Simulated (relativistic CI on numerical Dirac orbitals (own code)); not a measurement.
## Energy levels of Bk IV

Calculated at this level of theory: Dirac-Coulomb-Breit CI, KLI orbitals optimised for each configuration, a model potential for QED, valence Slater integrals scaled by 0.85, P86 correlation estimate, and configurations built on the next ion tied to the tabulated ionisation energy (semi-empirical) (own radial code, finite nucleus).

Configuration list (outside the closed core [Xe] 4f14 5d10 6s2): 5f8.6p6, 5f7.6p6.6d, 5f7.6p6.7s, 5f7.6p6.7p, 5f7.6p6.8s, 5f10.6p4, 5f9.6p5. Levels of other configurations are missing.

```tsv
No.	Configuration	Term	J	E (cm⁻¹)	%	Next component (%)	Landé g
41	5f8.6p6	5K	8	32233.3	51	26 3K	1.118
42	5f8.6p6	5D	3	32503.1	25	24 3D	1.291
43	5f8.6p6	5G	5	32689.5	27	25 3G	1.123
44	5f8.6p6	5F	1	32790.6	44	23 5D	0.820
45	5f8.6p6	5D	4	33591.1	25	18 3F	1.173
46	5f8.6p6	5L	6	33916.7	25	23 3I	1.003
47	5f8.6p6	5I	5	34844.1	30	23 5H	0.975
48	5f8.6p6	5D	1	35451.0	55	32 5P	1.764
49	5f8.6p6	5P	3	35560.6	23	22 3D	1.220
50	5f8.6p6	5K	7	35619.2	29	25 5I	1.102
51	5f8.6p6	3O	11	36104.4	57	43 3N	1.042
52	5f8.6p6	3M	8	36123.8	35	28 1L	1.013
53	5f8.6p6	3H	6	36180.5	19	18 5I	1.066
54	5f8.6p6	3O	12	36240.9	78	22 1Q	1.064
55	5f8.6p6	5P	2	36433.1	23	18 5F	1.276
56	5f8.6p6	3N	9	37047.4	35	31 3M	1.008
57	5f8.6p6	5D	0	37366.2	67	30 3P	
58	5f8.6p6	5K	6	37567.1	25	16 1I	1.035
59	5f8.6p6	5G	4	37576.1	45	14 5D	1.139
60	5f8.6p6	5H	7	38076.0	49	15 3I	1.172
61	5f8.6p6	3P	2	38377.3	27	16 5G	1.123
62	5f8.6p6	3H	4	38547.5	24	15 3F	1.034
63	5f8.6p6	5H	7	39160.8	30	21 3K	1.117
64	5f8.6p6	5G	3	39443.4	32	31 3F	1.010
65	5f8.6p6	3M	10	39743.8	65	23 3N	1.067
66	5f8.6p6	3P	1	39990.6	32	29 5P	1.655
67	5f8.6p6	5H	5	40011.2	31	21 5F	1.155
68	5f8.6p6	3K	7	40584.7	31	17 3I	1.043
69	5f8.6p6	3H	5	40856.8	47	25 3I	0.985
70	5f8.6p6	5D	4	40942.8	34	19 3F	1.292
```

Energies count from the lowest computed level.

The mean weight of the leading LS term, summed over parents, in these 30 levels is 37 %, and that of the leading jj configuration (from the same eigenvectors) 57 %, so jj coupling describes them better and the LS labels are nominal.

Configurations that consist of the next ion and one excited electron were tied to the tabulated ionisation energy; Rydberg ones are usually within 1,000 to 3,000 cm⁻¹ and the lowest ones within about 6,000 (9,000 in d shells), while levels on excited terms of the next ion carry the error of that term, and the other configurations can be misplaced by 10,000 cm⁻¹ or more. Rates follow the energies as ν³ (E1, M1) or ν⁵ (E2), so rates, branching and lifetimes can be off by large factors. The fine structure of a lone outer electron comes out too small, for d and f at times inverted, and misplaced configurations move strength between like terms.

LS names give the leading component of a level, which can be under half, so a name can repeat, a term be missing and a line seem to break the LS rules.

The calculation behind this took 25 s (wall time) on one thread (processor not recorded).
